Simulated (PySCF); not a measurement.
## NMR parameters of cyclo-(Me2SnCH2)2

cyclo-(Me2SnCH2)2, C6H16Sn2, point group C1.

Geometry:
```
atom   x (Å)   y (Å)   z (Å)
 Sn1   1.259   0.353  -0.841
  C2   1.724   2.345  -1.521
  C3   2.755  -1.056  -1.491
  C4   0.778   0.247   1.289
 Sn5  -1.274  -0.359   0.841
  C6  -2.763   1.064   1.478
  C7  -1.744  -2.348   1.526
  C8  -0.792  -0.257  -1.288
  H9   2.683   2.677  -1.097
 H10   0.937   3.045  -1.206
 H11   1.796   2.364  -2.618
 H12   2.763  -1.118  -2.589
 H13   2.537  -2.052  -1.081
 H14   3.752  -0.741  -1.149
 H15   1.361  -0.502   1.847
 H16   0.860   1.214   1.810
 H17  -2.486   2.073   1.142
 H18  -3.744   0.805   1.054
 H19  -2.841   1.065   2.575
 H20  -1.762  -2.377   2.625
 H21  -2.728  -2.663   1.149
 H22  -0.984  -3.056   1.166
 H23  -0.876  -1.220  -1.815
 H24  -1.367   0.497  -1.847
```

GIAO calculations in PySCF 2.14 on the PBE0-D3(BJ)/def2-SVP structure: isolated species, scalar relativity only through the core potential, equivalent atoms averaged; basis pcSseg-1 (def2-TZVP on Sn).

(1) Give the isotropic shieldings (ppm) with PBE0, wB97X-D.

(2) And the chemical shifts, against references computed in the same way?

(3) Which part of the shielding of C4/C8 depends on the functional?

Results:

(1) 
```
                                         atoms                          environment   PBE0  wB97X-D
                                         C4/C8           carbon bonded to 2 Sn, 2 H  172.8    176.1
                                   C2/C3/C6/C7             carbon bonded to Sn, 3 H  188.5    189.7
                               H15/H16/H23/H24  hydrogen on a carbon bonded to 2 Sn  30.46    30.72
H9/H10/H11/H12/H13/H14/H17/H18/H19/H20/H21/H22    hydrogen on a carbon bonded to Sn  31.00    31.16
                            HOMO–LUMO gap (eV)                                    –   6.97    10.34
```

(2) 
| atoms | nucleus, reference | PBE0 | wB97X-D |
| --- | --- | --- | --- |
| C4/C8 | ¹³C, TMS | 11.6 | 8.4 |
| C2/C3/C6/C7 | ¹³C, TMS | -4.1 | -5.1 |
| H15/H16/H23/H24 | ¹H, TMS | 0.81 | 0.66 |
| H9/H10/H11/H12/H13/H14/H17/H18/H19/H20/H21/H22 | ¹H, TMS | 0.27 | 0.22 |

(3) Diamagnetic: PBE0 256, wB97X-D 257 ppm; paramagnetic: PBE0 -84, wB97X-D -80 ppm. The diamagnetic part, set mainly by inner electrons, hardly moves; the paramagnetic part goes with low-lying magnetically allowed excitations and carries the spread.

Sn is described by an effective core potential, so it has no shielding of its own here; spin–orbit effects on the atoms bonded to it, which can be large, are absent, and the values of these neighbours are rough.

Wall time of the runs with 24 atoms in the input: PBE0/pcSseg-1 Sn:def2-TZVP NMR shielding, 84 s; wB97X-D/pcSseg-1 Sn:def2-TZVP NMR shielding, 91 s. They ran on one thread of Arm Neoverse V2. This isn't a like-for-like benchmark. The hosts were shared with other jobs.
